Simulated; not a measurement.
The first iterations of a band of C2H5ClOSi (10 atoms, charge 0, multiplicity 1).

Computed with an electronic-structure code, UKS PBE-D4/def2-SVP.

```yaml
movable_images: 7
climbing_image: yes
spring: 5.0 eV/Å²
optimiser: quadratic models (default)
start_path: through a guess of the saddle point
force_threshold: 0.05 eV/Å
iteration_limit: 55
end_points: relaxed
```

Initial state:

```xyz
10
Properties=species:S:1:pos:R:3
O -1.822 -0.053 1.089
C -1.193 0.832 0.546
C 0.245 0.653 0.091
Si 0.662 -1.179 -0.332
Cl 0.583 1.733 -1.321
H -1.632 1.854 0.343
H 0.904 0.992 0.922
H -0.332 -1.670 -1.341
H 0.622 -2.015 0.913
H 2.047 -1.198 -0.908
```

Final state:

```xyz
10
Properties=species:S:1:pos:R:3
O -1.430 0.765 1.301
C -1.128 0.917 0.013
C 0.335 0.759 -0.112
Si 0.627 -1.139 -0.390
Cl 0.995 1.559 -1.592
H -2.406 0.803 1.370
H 0.944 1.077 0.767
H -0.112 -1.585 -1.613
H 0.152 -1.894 0.821
H 2.107 -1.313 -0.562
```

| iteration | highest image above the first end (eV) | largest band force component (eV/Å) |
| --- | --- | --- |
| 1 | 4.671 | 12.287 |
| 2 | 3.431 | 2.901 |
| 3 | 3.288 | 1.006 |
| 4 | 3.372 | 1.807 |
| 5 | 3.262 | 0.839 |
| 6 | 3.129 | 1.255 |
| 7 | 3.408 | 0.847 |
| 8 | 3.457 | 1.854 |

Task: Does the band converge within its limit, and where does its top end?

Result: The run converged. It ended after 24 iterations with the highest image 3.416 eV above the first end. A structure lower than the first end lies on the path between it and the top, so the climb from that side starts below the end, which may itself be a saddle point or a shallow side well. Neighbouring images differ by up to 2.4 eV, so the band resolves the path poorly. A vibrational analysis at the climbing image gives one clearly imaginary mode, 1793i cm⁻¹: a first-order saddle point. The orbitals stay closed-shell, which can raise the energy where a bond breaks towards radicals; this wasn't checked here.

Time of the run: 6.8 min on 2 threads of AMD EPYC 7R43 64-Core Processor (Zen 3), with other jobs on the host, peak memory 0.18 GiB.
